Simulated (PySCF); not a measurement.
Radial density of Ds⁸⁴⁺ (darmstadtium, charge +84)

UHF, [Ar] 3d8, high-spin 3F determinant. Computed with PySCF 2.14 in an even-tempered Gaussian basis (16 s from 32 bohr⁻², ratio 2.5; 10 p from 42 bohr⁻², ratio 2.5; 7 d from 42 bohr⁻², ratio 2.5; 4 f from 160 bohr⁻², ratio 2.7; 3 g from 240 bohr⁻², ratio 2.7), with the non-relativistic Hamiltonian (point nucleus).

```tsv
r (bohr)	4πr²ρ (e/bohr)	4πr²(ρα − ρβ)
0.000235	0.6315	0.0000
0.000395	1.725	0.0000
0.000664	4.599	0.0000
0.00112	11.78	-0.0001
0.00188	28.19	-0.0002
0.00316	60.22	-0.0005
0.00532	106.7	-0.0006
0.00894	140.9	0.0033
0.0150	134.3	0.0665
0.0253	151.6	0.7557
0.0426	196.5	5.2514
0.0716	146.5	17.0853
0.120	147.9	16.2241
0.202	25.82	1.9931
0.341	0.2176	0.0149
```

A non-relativistic calculation at this Z misses sizeable relativistic shifts. Spin-orbit coupling is strong in this species (close to jj coupling), so the high-spin LS determinant is a model state, not a physical level.
